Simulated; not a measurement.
`BOC(C)[SiH3]` + `C[O][Hf]([Cl])([Cl])[Cl]` → `[SiH3][O][Hf]([Cl])([Cl])[Cl]` + `BOC(C)C`  (redistribution)

Program: an electronic-structure code. Geometries: PBE0-D4/def2-TZVP. ΔE: electronic, gas phase. CCSD(T)/CBS adds triple-zeta CCSD(T) − MP2 to the extrapolated MP2 energy (def2 sets, frozen cores). Functionals use def2-TZVPP. def2 core potentials past Kr. For Hf outer-core shells are correlated without core-valence functions, which leaves a few kJ/mol of doubt a bond. Each species was taken in one conformer, which may not be the lowest.

`BOC(C)[SiH3]`:

Z-matrix (Å, degrees):
```
C
O 1 1.432
Si 1 1.900 2 107.7
C 1 1.514 2 109.1 3 123.0
H 1 1.099 2 108.7 3 -117.5
B 2 1.340 1 122.4 3 116.8
H 3 1.488 1 109.1 2 -177.7
H 3 1.486 1 109.6 2 62.6
H 3 1.486 1 109.6 2 -58.0
H 4 1.093 1 110.5 2 -179.4
H 4 1.092 1 110.9 2 -59.2
H 4 1.093 1 110.7 2 60.8
H 6 1.204 2 120.2 1 0.6
H 6 1.196 2 116.9 1 -179.5
```

`C[O][Hf]([Cl])([Cl])[Cl]`:

Cartesian coordinates in Å:
```
C -0.258 1.625 0.535
O -0.051 0.313 0.105
Hf 0.229 -1.444 -0.475
Cl -0.661 -2.902 1.126
Cl -0.854 -1.726 -2.532
Cl 2.533 -1.788 -0.707
H -0.787 1.623 1.491
H 0.703 2.131 0.660
H -0.854 2.168 -0.202
```

`[SiH3][O][Hf]([Cl])([Cl])[Cl]`:

```xyz
9

Si   -0.234   -1.200   -1.386
O    -0.024   -0.127   -0.149
Hf    0.215    1.106    1.276
Cl    0.027   -0.055    3.293
Cl    2.336    2.061    1.077
Cl   -1.438    2.746    1.119
H    -1.554   -0.953   -2.014
H    -0.179   -2.577   -0.838
H     0.850   -1.002   -2.379
```

`BOC(C)C`:

Cartesian coordinates in Å:
```
B 1.486 -0.245 1.663
O 0.275 -0.307 1.097
C 0.038 0.098 -0.253
C -0.449 -1.104 -1.031
C -0.964 1.230 -0.240
H 2.430 0.162 1.035
H 1.576 -0.608 2.800
H 0.988 0.450 -0.675
H -0.645 -0.831 -2.070
H 0.296 -1.902 -1.019
H -1.373 -1.490 -0.593
H -1.902 0.901 0.215
H -1.173 1.565 -1.259
H -0.584 2.080 0.330
```

```csv
species,ωB97M-V energy (Eh)
`BOC(C)[SiH3]`,-471.17247
`C[O][Hf]([Cl])([Cl])[Cl]`,-1543.97645
`[SiH3][O][Hf]([Cl])([Cl])[Cl]`,-1795.40470
`BOC(C)C`,-219.81490
```

Problem. Work out ΔE.

Solution. ΔE = (-1795.40470) + (-219.81490) − (-471.17247) − (-1543.97645) = -0.07068 Eh = -1.92 eV. CCSD(T)/CBS gives -1.98 eV.

Largest T1 diagnostic among the species: 0.014.

From PBE to PBE0 (25 % exact exchange), in def2-TZVPP and without D4, ΔE moves by −0.10 eV. In def2-TZVPP, CCSD(T) changes the Hartree–Fock value by +0.13 eV (the triples alone add +0.03 eV) and MP2 changes it by +0.07 eV.

Wall-clock times of runs on species here (9 to 14 atoms): PBE0-D4/def2-TZVPP single point (4 runs), 2.9 to 13 s each on 2 to 4 threads, plus one NVIDIA H100 GPU for one of the runs; wB97M-V/def2-TZVPP single point (4 runs), 6.5 to 46 s each on 2 to 4 threads, plus one NVIDIA H100 GPU for one of the runs; PBE0-D4/def2-TZVP relaxation (4 runs), 18 to 92 s each on 2 to 4 threads, plus one NVIDIA H100 GPU for 2 of the runs; PBE0-D4/def2-TZVP vibrational analysis (2 runs), 87 s to 2.8 min each on 2 to 4 threads, plus one NVIDIA H100 GPU for one of the runs. They ran on AMD EPYC 7R13 or Arm Neoverse V2 (where recorded). Some hosts and some GPUs were shared with other jobs. The program was a development build.
